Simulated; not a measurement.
The numbers below are computed, except where a source is named.
Species: neutral astatine. Configuration: [Xe] 4f14 5d10 6s1 6p5 7s1 (not the ground configuration).

Code: a radial shooting solver on a logarithmic mesh with Libxc functionals. Model: scalar-relativistic Kohn-Sham, AM05, spin-polarised, spherical densities, finite nucleus; open shells are filled with parallel spins first (spin-orbit coupling, left out, can overturn this in heavy ions); Fermi nuclear charge, rms radius 5.5391 fm.

Energy parts (eV):
| part | energy |
|---|---|
| total | -621720.14 |
| kinetic | 709597.99 |
| electron-nucleus | -1557193.24 |
| Hartree | 236744.48 |
| exchange-correlation | -10869.37 |

Orbitals (lengths in bohr, moments of r in powers of bohr; <r^-3> diverges for s and p1/2; r(max) is where P^2 peaks):
orbital  occ.  eigenvalue (eV)    r(max)       <r^4>  <r^-3>
1s up       1        -95793.79  0.009309   2.960e-07       -
1s down     1        -95793.72  0.009309   2.960e-07       -
2s up       1        -17374.54   0.05437  0.00004205       -
2s down     1        -17374.51   0.05437  0.00004205       -
2p up       3        -14788.93   0.04557  0.00003573   34140
2p down     3        -14788.89   0.04557  0.00003573   34140
3s up       1        -4243.304    0.1534    0.001499       -
3s down     1        -4243.263    0.1534    0.001499       -
3p up       3        -3509.418    0.1542    0.001701    8028
3p down     3        -3509.375    0.1542    0.001701    8028
3d up       5        -2792.668    0.1257    0.001305   952.2
3d down     5        -2792.628    0.1257    0.001305   952.2
4s up       1        -1002.926    0.3436     0.03195       -
4s down     1        -1002.864    0.3436     0.03194       -
4p up       3        -762.4208    0.3638     0.04322    2018
4p down     3        -762.3511    0.3638     0.04321    2018
4d up       5        -494.1214    0.3685     0.05668   213.7
4d down     5        -494.0428    0.3685     0.05666   213.8
4f up       7        -200.3796    0.3271     0.08090   45.02
4f down     7        -200.2951    0.3271     0.08084   45.03
5s up       1        -192.0630    0.7357      0.6889       -
5s down     1        -191.9104    0.7358      0.6872       -
5p up       3        -122.4760    0.8193       1.188   411.8
5p down     3        -122.2850    0.8193       1.178   412.4
5d up       5         -45.2845    0.9652       3.345   31.10
5d down     5         -44.8225    0.9636       3.244   31.49
6s up       1         -24.4927     1.698       24.62       -
6s down     0         -23.0432     1.690       25.06       -
6p up       3         -10.8150     2.098       73.95   47.53
6p down     2          -9.4739     2.114       80.10   45.81
6d up       0          -0.4662     4.645        5810  0.6274
7s up       1          -2.2771     4.870        2035       -
7p up       0          -0.6948     6.928       10610   3.068

The highest occupied level is 7s up at -2.277 eV. The configuration is held as typed, so some empty levels lie below it. The density falls to 0.001 e/bohr^3 at r = 5.05 bohr. The electron density at the nucleus is 3.796e+06 e/bohr^3 (large components only). Spin moment in Bohr magnetons: 3. The spin density at the nucleus is 547.0 e/bohr^3 (1s 1.0, 2s 0.6, 3s 0.2, 4s -0.2, 5s 0.1, 6s 500.4, 7s 45.0).

Time and hardware: the run behind this needed 0.35 s on one thread (processor not recorded).
